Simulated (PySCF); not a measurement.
Symmetry of computed structures. Computed with PBE0-D3(BJ)/def2-SVP geometry optimisation, gas phase in PySCF. The symmetry is that of the one conformer found, every atom within 0.08 Å of its image; none is proved a minimum here.

Q: What symmetry has `C#[C][AlH][Cl]`?

A: Cs; near-prolate asymmetric top; symmetry number 1; 2 operations, which sort the 6 atoms into 6 sets; dipole 1.74 D, in the ab plane, which is the mirror.

Q: `[C]#CB(Cl)Cl` [radical]: symmetry, top, dipole?

A: C2v; asymmetric top; symmetry number 2; 4 operations, which sort the 5 atoms into 4 sets; dipole 0.55 D, along a, the twofold axis; A, B, C = 3166, 2972, 1533 MHz.

Q: Point group, rotor type and polarity of `[SiH3:1][CH2:2][GaH-:3]1[Cl+:4][GaH2-:5][Cl+:6]1` with Si1–C2–Ga3–Cl4 -160°?

A: C1; asymmetric top; symmetry number 1; this conformer is chiral (no improper operation); dipole 0.81 D; A, B, C = 1545, 512.9, 443.9 MHz.

Q: Point group, rotor type and polarity of `[BH3-:1][O+:2]([CH3:3])[C@@H:4]([CH3:5])[CH2:6][CH2:7][CH2:8][F:9]` with B1–O2–C4–C5 -54°, O2–C4–C6–C7 54°, C4–C6–C7–C8 179°, C6–C7–C8–F9 -179°?

A: C1; near-prolate asymmetric top; symmetry number 1; this conformer is chiral (no improper operation); dipole 4.94 D; A, B, C = 2526, 718.3, 654.5 MHz.

Q: [Cu(N2)2]+, `N#[N]->[Cu+]<-[N]#N`: symmetry, top, dipole?

A: D∞h; linear; symmetry number 2; dipole about the centre of mass forbidden by symmetry (computed 0.01 D).

Time and hardware: 5 timed runs behind this (PBE0-D3(BJ)/def2-SVP geometry optimisation; inputs of 5 to 25 atoms) took 19 s to 2.8 min of wall time each (median 22 s), on one thread of Intel Xeon Platinum 8488C (where recorded). Some hosts were shared, so the times are rough.
